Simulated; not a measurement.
`C=[C](C)[AlH][CH3]` + `[SiH3]S` → `C=C(C)S[SiH3]` + `[CH3][AlH2]`  (substitution at a C–Al bond)

Gas-phase electronic energies from the program, PBE0-D4/def2-TZVP geometries. CCSD(T)/CBS is the MP2 limit (def2-TZVPP, def2-QZVPP) plus CCSD(T) − MP2 in def2-TZVPP, frozen cores. This one scheme is used for every species. Functionals use def2-TZVPP. One conformer a species, not always the lowest.

`C=[C](C)[AlH][CH3]`:

Z-matrix (Å, degrees):
```
C
C 1 1.501
H 1 1.095 2 112.2
H 1 1.095 2 111.2 3 121.0
H 1 1.095 2 111.3 3 -121.1
Al 2 1.952 1 124.1 3 179.9
C 2 1.338 1 120.6 3 -0.1
C 6 1.953 2 121.4 1 0.3
H 6 1.592 2 116.2 1 179.9
H 7 1.092 2 122.3 1 0.1
H 7 1.087 2 122.0 1 -179.9
H 8 1.096 6 110.5 2 67.5
H 8 1.095 6 111.3 2 -50.1
H 8 1.093 6 113.2 2 -172.0
```

`[SiH3]S`:

Z-matrix (Å, degrees):
```
Si
S 1 2.137
H 1 1.485 2 111.6
H 1 1.485 2 111.6 3 -122.0
H 1 1.482 2 104.8 3 119.0
H 2 1.344 1 94.7 3 60.9
```

`C=C(C)S[SiH3]`:

```xyz
13

C    -1.033   -1.106   -0.860
C     0.155   -0.644   -0.489
C     1.129    0.015   -1.406
S     0.709   -0.825    1.207
Si   -0.343    0.858    1.982
H    -1.362   -1.009   -1.890
H    -1.701   -1.591   -0.160
H     0.734    0.070   -2.423
H     1.362    1.026   -1.062
H     2.073   -0.537   -1.423
H    -1.811    0.631    1.973
H     0.129    1.045    3.378
H    -0.041    2.068    1.174
```

`[CH3][AlH2]`:

Z-matrix (Å, degrees):
```
C
Al 1 1.950
H 1 1.093 2 112.5
H 1 1.093 2 112.6 3 123.1
H 1 1.097 2 109.5 3 -118.4
H 2 1.590 1 120.6 3 29.8
H 2 1.590 1 120.6 3 -151.5
```

(1) Is it downhill or uphill in electronic energy at CCSD(T)/CBS, and by how much? (Estimate.)

(2) What do these levels give: PBE0-D4, ωB97X-V, SCS-MP2/def2-TZVPP, CCSD/def2-TZVPP, MP2/def2-QZVPP, MP2/CBS(def2)? (Best estimate.)

Largest T1 diagnostic among the species: 0.011.

Results:

(1) Computed: Uphill: ΔE = +41.5 kJ/mol.

(2) The calculation gave: PBE0-D4 39.5, ωB97X-V 40.2, SCS-MP2/def2-TZVPP 39.6, CCSD/def2-TZVPP 45.9, MP2/def2-QZVPP 37.5, MP2/CBS(def2) 36.7 kJ/mol.

In def2-TZVPP, CCSD(T) changes the Hartree–Fock value by −6.4 kJ/mol (the triples alone add −2.5 kJ/mol) and MP2 changes it by −11.2 kJ/mol. The D4 term adds −7.8 kJ/mol with B3LYP and −4.1 kJ/mol with PBE0; it sums over pairs of atoms, weighted by their polarisabilities, and B3LYP, whose exchange is more repulsive, gets the larger term.

B3LYP here is the variant with VWN-RPA as its local correlation; programs differ in this.

Wall times of runs on species here (6 to 14 atoms): PBE0-D4/def2-TZVPP single point (4 runs), 1.2 to 4.5 s each on 2 to 4 threads; wB97X-V/def2-TZVPP single point (4 runs), 3.4 to 11 s each on 2 to 4 threads; PBE0-D4/def2-TZVP relaxation (4 runs), 4.3 s to 1.7 min each on 2 to 4 threads; PBE0-D4/def2-TZVP vibrational analysis (2 runs), 28 to 36 s each on 2 threads; CCSD(T)/def2-TZVPP single point (4 runs), 6 s to 4.2 min each on 2 to 4 threads; CCSD(T)/def2-QZVPP single point, 6.2 min on 2 threads. They ran on Arm Neoverse V1 or Arm Neoverse V2 (where recorded). Some hosts were shared, and the program was a development build.
